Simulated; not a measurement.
# One arrangement of a pair

The pair of SiH3Cl (SMILES [SiH3]Cl, atoms 1–5) and CHF3 (SMILES FC(F)F, atoms 6–10), both closed shells, in one local arrangement (a lower one may exist), relaxed at PBE0-D4/def2-TZVP:

```
10
angstrom
Si 0.3814 0.0581 -2.0295
Cl -0.8791 -1.4136 -1.3231
H -0.0236 1.3457 -1.4251
H 0.2368 0.1019 -3.5024
H 1.7669 -0.2956 -1.6515
F -0.1337 -0.0348 3.2865
C -0.3254 -0.0122 1.9695
F -1.0848 1.0399 1.6702
F 0.8601 0.1457 1.3756
H -0.7985 -0.9350 1.6297
```

Program: an electronic-structure code. Basis: def2-TZVPPD, with def2-QZVPPD for the basis limit. Cores are frozen in the correlated methods. B3LYP uses VWN-RPA correlation. Extrapolation: Hartree–Fock as exp(−7.88 √X), correlation as X^−2.97. Interaction energies count from these two fragments, frozen as in the pair, with the counterpoise correction; negative means bound.

Task: What is the interaction energy by CCSD(T) at an estimated basis limit (MP2 extrapolated from triple and quadruple zeta, plus CCSD(T) − MP2 in triple zeta)? (To be estimated.)

Result: Computed: -2.25 kcal/mol. Hartree–Fock alone gives -0.23 kcal/mol at the basis limit. It counts from the two fragments frozen as in the pair.

The same quantity by other methods in triple zeta, and each one's difference from that estimate:
```json
{"method": "PBE-D4", "E_int (kcal/mol)": "-2.23", "difference": "0.02"}
{"method": "revPBE-D4", "E_int (kcal/mol)": "-1.89", "difference": "0.36"}
{"method": "BLYP-D4", "E_int (kcal/mol)": "-1.95", "difference": "0.31"}
{"method": "r2SCAN-D4", "E_int (kcal/mol)": "-2.24", "difference": "0.02"}
{"method": "B97M-V", "E_int (kcal/mol)": "-2.12", "difference": "0.14"}
{"method": "PBE0-D4", "E_int (kcal/mol)": "-2.24", "difference": "0.01"}
{"method": "B3LYP-D4", "E_int (kcal/mol)": "-2.23", "difference": "0.03"}
{"method": "HSE06-D4", "E_int (kcal/mol)": "-2.22", "difference": "0.04"}
{"method": "wB97X-V", "E_int (kcal/mol)": "-2.43", "difference": "-0.17"}
{"method": "wB97M-V", "E_int (kcal/mol)": "-2.34", "difference": "-0.08"}
{"method": "B2PLYP", "E_int (kcal/mol)": "-1.03", "difference": "1.23"}
{"method": "HF", "E_int (kcal/mol)": "-0.22", "difference": "2.04"}
{"method": "MP2", "E_int (kcal/mol)": "-1.93", "difference": "0.32"}
{"method": "CCSD", "E_int (kcal/mol)": "-1.69", "difference": "0.56"}
{"method": "CCSD(T)", "E_int (kcal/mol)": "-1.94", "difference": "0.31"}
```
Differences are method less estimate.

Task: Which atoms make the shortest contact between the fragments?

Result: Cl2 and H10, 2.99 Å apart.

Basis-set superposition shift (counterpoise-corrected less uncorrected): CCSD(T) 0.71; MP2 0.67; HF 0.11; PBE0-D4 0.11; wB97M-V 0.11 kcal/mol.

T1 diagnostic: at most 0.013.

For scale, one of the runs: CCSD(T)/def2-TZVPPD, 324 basis functions (an equivalent command: `dft run in.yaml --threads 2 --backend cuda`). Hardware: 2 CPU threads and a share of one NVIDIA H100, shared host. Wall time 16 s; peak host memory 0.84 GiB.
